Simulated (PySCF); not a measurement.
PySCF job for Al(F)(Br)(OMe) (CH3AlBrFO), SMILES C[O][Al]([Br])[F], PBE/def2-TZVP. Coordinates come from a B3LYP-D3(BJ)/def2-SVP optimisation. Other conformers were not sampled.

```python
import numpy as np
from pyscf import gto, scf, dft, lo
from pyscf.data import radii
from pyscf.prop.polarizability import rks as pol

mol = gto.M(
    atom='''
    Al    0.67923130   -0.51656002    0.00000000
    F     2.33291888   -0.50596938   -0.00000000
    Br   -0.42923298    1.43152839   -0.00000000
    O    -0.11291636   -1.99367079   -0.00000000
    C    -1.42262898   -2.49219490    0.00000000
    H    -1.59059961   -3.12131259   -0.89141536
    H    -1.59059960   -3.12131259    0.89141537
    H    -2.18281845   -1.68932818    0.00000000
    ''',
    basis='def2-TZVP',
    charge=0,
    spin=0,
    symmetry=True,
    max_memory=1600,
    verbose=4,
)
mf = dft.RKS(mol, xc='pbe').density_fit(auxbasis='def2-universal-jkfit')
mf.grids.level = 3
mf.conv_tol = 1e-10
mf.max_cycle = 100
mf.kernel()
mf.analyze()

# [left out here: the lines that compute and print the populations, bond orders and multipoles]
```

Log of the run:

```
PySCF version 2.14.0

[INPUT] verbose = 4
[INPUT] num. atoms = 8
[INPUT] num. electrons = 74
[INPUT] charge = 0
[INPUT] spin (= nelec alpha-beta = 2S) = 0
[INPUT] symmetry True subgroup None
[INPUT] Mole.unit = angstrom
[INPUT] Symbol           X                Y                Z      unit          X                Y                Z       unit  Magmom
[INPUT]  1 Al     0.679231300000  -0.516560020000   0.000000000000 AA    1.283561132232  -0.976156964700   0.000000000000 Bohr   0.0
[INPUT]  2 F      2.332918880000  -0.505969380000   0.000000000000 AA    4.408577754027  -0.956143555616   0.000000000000 Bohr   0.0
[INPUT]  3 Br    -0.429232980000   1.431528390000   0.000000000000 AA   -0.811132775831   2.705196596640   0.000000000000 Bohr   0.0
[INPUT]  4 O     -0.112916360000  -1.993670790000   0.000000000000 AA   -0.213380995383  -3.767491775645   0.000000000000 Bohr   0.0
[INPUT]  5 C     -1.422628980000  -2.492194900000   0.000000000000 AA   -2.688379149069  -4.709565810038   0.000000000000 Bohr   0.0
[INPUT]  6 H     -1.590599610000  -3.121312590000  -0.891415360000 AA   -3.005797636740  -5.898425944257  -1.684530893631 Bohr   0.0
[INPUT]  7 H     -1.590599600000  -3.121312590000   0.891415370000 AA   -3.005797617843  -5.898425944257   1.684530912528 Bohr   0.0
[INPUT]  8 H     -2.182818450000  -1.689328180000   0.000000000000 AA   -4.124929050148  -3.192367594710   0.000000000000 Bohr   0.0

nuclear repulsion = 387.751220102197
point group symmetry = Cs
symmetry origin: [ 2.55368385e-09 -2.80905235e-09  2.55368396e-10]
symmetry axis x: [ 1.00000000e+00 -3.31292952e-09 -8.53607321e-11]
symmetry axis y: [-3.31292952e-09 -1.00000000e+00  1.86557275e-10]
symmetry axis z: [8.53607327e-11 1.86557269e-10 1.00000000e+00]
num. orbitals of irrep A' = 131
num. orbitals of irrep A" = 65
number of shells = 74
number of NR pGTOs = 328
number of NR cGTOs = 196
basis = def2-TZVP
ecp = {}


[settings echo left out]
init E= -3030.26625107909
HOMO (A') = -0.312721542795158  LUMO (A') = -0.101317444593448  gap/eV = 5.75260
cycle= 1 E= -3030.89342286437  delta_E= -0.627  |g|= 1.12  |ddm|=  2.5
HOMO (A') = -0.0967148029832003  LUMO (A') = -0.0343141464868211  gap/eV = 1.69801
cycle= 2 E= -3029.3576545442  delta_E= 1.54  |g|= 2.92  |ddm|= 2.43
HOMO (A') = -0.242991071702453  LUMO (A') = -0.0644552704547365  gap/eV = 4.85821
cycle= 3 E= -3031.07475484685  delta_E= -1.72  |g|= 0.336  |ddm|= 2.12
HOMO (A") = -0.249158011680466  LUMO (A') = -0.0699083070158721  gap/eV = 4.87763
cycle= 4 E= -3031.08741089567  delta_E= -0.0127  |g|= 0.283  |ddm|= 0.377
HOMO (A") = -0.262839887186738  LUMO (A') = -0.0733722650771895  gap/eV = 5.15568
cycle= 5 E= -3031.09967345672  delta_E= -0.0123  |g|= 0.0643  |ddm|= 0.151
HOMO (A") = -0.260040942965158  LUMO (A') = -0.0718705102379431  gap/eV = 5.12038
cycle= 6 E= -3031.10028762737  delta_E= -0.000614  |g|= 0.0196  |ddm|= 0.0503
HOMO (A") = -0.260804952713144  LUMO (A') = -0.0718725284057626  gap/eV = 5.14111
cycle= 7 E= -3031.10035902588  delta_E= -7.14e-05  |g|= 0.00639  |ddm|= 0.0182
HOMO (A") = -0.261547047994908  LUMO (A') = -0.0720373504582099  gap/eV = 5.15682
cycle= 8 E= -3031.10036789342  delta_E= -8.87e-06  |g|= 0.00133  |ddm|= 0.00533
HOMO (A") = -0.261538345123085  LUMO (A') = -0.0719467011912798  gap/eV = 5.15905
cycle= 9 E= -3031.10036836396  delta_E= -4.71e-07  |g|= 0.000304  |ddm|= 0.00121
HOMO (A") = -0.261563230803693  LUMO (A') = -0.0719701284805367  gap/eV = 5.15909
cycle= 10 E= -3031.10036838264  delta_E= -1.87e-08  |g|= 6.33e-05  |ddm|= 0.000255
HOMO (A") = -0.261558943033686  LUMO (A') = -0.0719642343581697  gap/eV = 5.15913
cycle= 11 E= -3031.10036838336  delta_E= -7.21e-10  |g|= 1.52e-05  |ddm|= 5.67e-05
HOMO (A") = -0.261560024426455  LUMO (A') = -0.071964414858094  gap/eV = 5.15916
cycle= 12 E= -3031.10036838339  delta_E= -3.37e-11  |g|= 5.4e-06  |ddm|= 1.1e-05
HOMO (A") = -0.261559327275616  LUMO (A') = -0.071964506201212  gap/eV = 5.15914
Extra cycle  E= -3031.10036838338  delta_E= 1.64e-11  |g|= 8.24e-06  |ddm|= 8.69e-06
converged SCF energy = -3031.10036838338
**** SCF Summaries ****
Total Energy =                       -3031.100368383377827
Nuclear Repulsion Energy =             387.751220102197124
One-electron Energy =                -4989.004125789657337
Two-electron Energy =                 1570.152537304081989
Two-electron Coulomb Energy =         1705.094829732798644
DFT Exchange-Correlation Energy =     -134.942292428716627
HOMO-LUMO gap [eV] =                     5.159137863648452
Wave-function symmetry = A'
occupancy for each irrep:     A'   A"
                              28    9
**** MO energy ****
MO #1 (A' #1), energy= -481.015966636703 occ= 2
MO #2 (A' #2), energy= -61.821430112263 occ= 2
MO #3 (A' #3), energy= -55.7342158792153 occ= 2
MO #4 (A" #1), energy= -55.7325491491464 occ= 2
MO #5 (A' #4), energy= -55.7322515636336 occ= 2
MO #6 (A' #5), energy= -55.4174389812572 occ= 2
MO #7 (A' #6), energy= -24.2311829570796 occ= 2
[...]
pop of  0 Al 3px          0.37227
pop of  0 Al 3py          0.43701
pop of  0 Al 3pz          0.34470
pop of  0 Al 4px          0.01242
pop of  0 Al 4py          0.01231
pop of  0 Al 4pz          0.00320
pop of  0 Al 5px          0.00061
pop of  0 Al 5py          0.00104
pop of  0 Al 5pz          0.00037
pop of  0 Al 6px          0.00070
pop of  0 Al 6py          0.00060
pop of  0 Al 6pz          0.00009
pop of  0 Al 3dxy         0.01213
pop of  0 Al 3dyz         0.01354
pop of  0 Al 3dz^2        0.00227
pop of  0 Al 3dxz         0.01512
pop of  0 Al 3dx2-y2      0.00937
pop of  0 Al 4dxy         0.00336
pop of  0 Al 4dyz         0.00065
pop of  0 Al 4dz^2        0.00046
pop of  0 Al 4dxz         0.00069
pop of  0 Al 4dx2-y2      0.00356
pop of  0 Al 4f-3         0.00191
pop of  0 Al 4f-2         0.00031
pop of  0 Al 4f-1         0.00057
pop of  0 Al 4f+0         0.00121
pop of  0 Al 4f+1         0.00056
pop of  0 Al 4f+2         0.00029
pop of  0 Al 4f+3         0.00134
pop of  1 F 1s            1.99995
pop of  1 F 2s            1.83597
pop of  1 F 3s            0.00148
pop of  1 F 4s            0.00026
pop of  1 F 5s            0.00004
pop of  1 F 2px           1.84050
pop of  1 F 2py           1.91509
pop of  1 F 2pz           1.89601
pop of  1 F 3px           0.00075
pop of  1 F 3py           0.00149
pop of  1 F 3pz           0.00183
pop of  1 F 4px           0.00083
pop of  1 F 4py           0.00012
pop of  1 F 4pz           0.00008
pop of  1 F 3dxy          0.00145
pop of  1 F 3dyz          0.00001
pop of  1 F 3dz^2         0.00090
pop of  1 F 3dxz          0.00164
pop of  1 F 3dx2-y2       0.00292
pop of  1 F 4dxy          0.00023
pop of  1 F 4dyz          0.00000
pop of  1 F 4dz^2         0.00017
pop of  1 F 4dxz          0.00029
pop of  1 F 4dx2-y2       0.00058
pop of  1 F 4f-3          0.00004
pop of  1 F 4f-2          0.00000
pop of  1 F 4f-1          0.00000
pop of  1 F 4f+0          0.00001
pop of  1 F 4f+1          0.00003
pop of  1 F 4f+2          0.00003
pop of  1 F 4f+3          0.00006
pop of  2 Br 1s           1.99997
pop of  2 Br 2s           1.99923
pop of  2 Br 3s           1.99886
pop of  2 Br 4s           1.88587
pop of  2 Br 5s           0.00162
pop of  2 Br 6s           0.00186
pop of  2 Br 2px          1.99998
pop of  2 Br 2py          1.99998
pop of  2 Br 2pz          1.99998
pop of  2 Br 3px          1.99972
pop of  2 Br 3py          1.99969
pop of  2 Br 3pz          1.99973
pop of  2 Br 4px          1.82576
pop of  2 Br 4py          1.66361
pop of  2 Br 4pz          1.87754
pop of  2 Br 5px          0.00075
pop of  2 Br 5py          0.00100
pop of  2 Br 5pz          0.00093
pop of  2 Br 6px          0.00045
pop of  2 Br 6py          0.00074
pop of  2 Br 6pz          0.00022
pop of  2 Br 3dxy         1.99986
pop of  2 Br 3dyz         1.99987
pop of  2 Br 3dz^2        1.99988
pop of  2 Br 3dxz         1.99988
pop of  2 Br 3dx2-y2      1.99986
pop of  2 Br 4dxy         0.00629
pop of  2 Br 4dyz         0.00287
pop of  2 Br 4dz^2        0.00211
pop of  2 Br 4dxz         0.00095
pop of  2 Br 4dx2-y2      0.00411
pop of  2 Br 5dxy         0.00053
pop of  2 Br 5dyz         0.00044
pop of  2 Br 5dz^2        0.00017
pop of  2 Br 5dxz         0.00020
pop of  2 Br 5dx2-y2      0.00047
pop of  2 Br 6dxy         0.00004
pop of  2 Br 6dyz         0.00001
pop of  2 Br 6dz^2        0.00003
pop of  2 Br 6dxz         0.00001
pop of  2 Br 6dx2-y2      0.00003
pop of  2 Br 4f-3         0.00036
pop of  2 Br 4f-2         0.00022
pop of  2 Br 4f-1         0.00027
pop of  2 Br 4f+0         0.00014
pop of  2 Br 4f+1         0.00010
pop of  2 Br 4f+2         0.00008
pop of  2 Br 4f+3         0.00080
pop of  3 O 1s            1.99993
pop of  3 O 2s            1.59019
pop of  3 O 3s            0.00263
pop of  3 O 4s            0.00058
pop of  3 O 5s            0.00009
pop of  3 O 2px           1.46297
pop of  3 O 2py           1.71604
pop of  3 O 2pz           1.79745
pop of  3 O 3px           0.00258
pop of  3 O 3py           0.00408
pop of  3 O 3pz           0.00504
pop of  3 O 4px           0.00028
pop of  3 O 4py           0.00108
pop of  3 O 4pz           0.00031
pop of  3 O 3dxy          0.00163
pop of  3 O 3dyz          0.00131
pop of  3 O 3dz^2         0.00130
pop of  3 O 3dxz          0.00024
pop of  3 O 3dx2-y2       0.00232
pop of  3 O 4dxy          0.00019
pop of  3 O 4dyz          0.00026
pop of  3 O 4dz^2         0.00018
pop of  3 O 4dxz          0.00002
pop of  3 O 4dx2-y2       0.00028
pop of  3 O 4f-3          0.00030
pop of  3 O 4f-2          0.00014
pop of  3 O 4f-1          0.00012
pop of  3 O 4f+0          0.00014
pop of  3 O 4f+1          0.00016
pop of  3 O 4f+2          0.00000
pop of  3 O 4f+3          0.00031
pop of  4 C 1s            1.99985
pop of  4 C 2s            1.01475
pop of  4 C 3s            0.00305
pop of  4 C 4s            0.00125
pop of  4 C 5s            0.00010
pop of  4 C 2px           0.82757
pop of  4 C 2py           1.09726
pop of  4 C 2pz           1.14985
pop of  4 C 3px           0.00614
pop of  4 C 3py           0.00280
pop of  4 C 3pz           0.00276
pop of  4 C 4px           0.00063
pop of  4 C 4py           0.00048
pop of  4 C 4pz           0.00019
pop of  4 C 3dxy          0.00240
pop of  4 C 3dyz          0.00138
pop of  4 C 3dz^2         0.00136
pop of  4 C 3dxz          0.00217
pop of  4 C 3dx2-y2       0.00217
pop of  4 C 4dxy          0.00009
pop of  4 C 4dyz          0.00013
pop of  4 C 4dz^2         0.00016
pop of  4 C 4dxz          0.00000
pop of  4 C 4dx2-y2       0.00012
pop of  4 C 4f-3          0.00044
pop of  4 C 4f-2          0.00007
pop of  4 C 4f-1          0.00118
pop of  4 C 4f+0          0.00001
pop of  4 C 4f+1          0.00010
pop of  4 C 4f+2          0.00002
pop of  4 C 4f+3          0.00029
pop of  5 H 1s            0.87502
pop of  5 H 2s            0.00437
pop of  5 H 3s            0.00269
pop of  5 H 2px           0.00015
pop of  5 H 2py           0.00029
pop of  5 H 2pz           0.00051
pop of  6 H 1s            0.87502
pop of  6 H 2s            0.00437
pop of  6 H 3s            0.00269
pop of  6 H 2px           0.00015
pop of  6 H 2py           0.00029
pop of  6 H 2pz           0.00051
pop of  7 H 1s            0.88829
pop of  7 H 2s            0.00430
pop of  7 H 3s            0.00263
pop of  7 H 2px           0.00044
pop of  7 H 2py           0.00053
pop of  7 H 2pz           0.00010
 [note: PySCF takes these on meta-Lowdin orbitals]
 ** Mulliken atomic charges  **
charge of    0Al =      1.15305
charge of    1F =     -0.50277
charge of    2Br =     -0.27706
charge of    3O =     -0.59212
charge of    4C =     -0.11878
charge of    5H =      0.11698
charge of    6H =      0.11698
charge of    7H =      0.10372
Dipole moment(X, Y, Z, Debye): -1.83503, -0.81248,  0.00000
Mulliken charges [ 0.6082 -0.292  -0.2106 -0.2577 -0.2107  0.1223  0.1223  0.1181] spin [0. 0. 0. 0. 0. 0. 0. 0.]
lowdin charges [-0.3912  0.009   0.311   0.1076 -0.3641  0.1101  0.1101  0.1075] spin [0. 0. 0. 0. 0. 0. 0. 0.]
meta_lowdin charges [ 1.153  -0.5028 -0.2771 -0.5921 -0.1188  0.117   0.117   0.1037] spin [0. 0. 0. 0. 0. 0. 0. 0.]
IAO charges [ 1.2339 -0.5413 -0.2785 -0.634  -0.2004  0.1452  0.1452  0.13  ] spin [0. 0. 0. 0. 0. 0. 0. 0.]
bond order Al1-F2: Mayer 1.167, Wiberg (Lowdin) 1.740
bond order Al1-Br3: Mayer 1.205, Wiberg (Lowdin) 2.012
bond order Al1-O4: Mayer 1.314, Wiberg (Lowdin) 1.623
bond order Al1-C5: Mayer 0.056, Wiberg (Lowdin) 0.206
bond order O4-C5: Mayer 0.964, Wiberg (Lowdin) 1.538
bond order C5-H6: Mayer 0.963, Wiberg (Lowdin) 0.938
bond order C5-H7: Mayer 0.963, Wiberg (Lowdin) 0.938
bond order C5-H8: Mayer 0.958, Wiberg (Lowdin) 0.931
dipole / D [-1.835  -0.8125  0.    ] traceless quadrupole (Buckingham) / D A [[-5.137   4.7651 -0.    ]
 [ 4.7651  0.1722 -0.    ]
 [-0.     -0.      4.9648]]
ESP charges [ 0.8628 -0.3796 -0.2251 -0.3198 -0.3055  0.1409  0.1409  0.0854]
Isotropic polarizability 58.7116535906
Polarizability anisotropy 19.4387707329
```

Self-consistency was reached.

Cost: about 70 core-seconds (a rough figure).
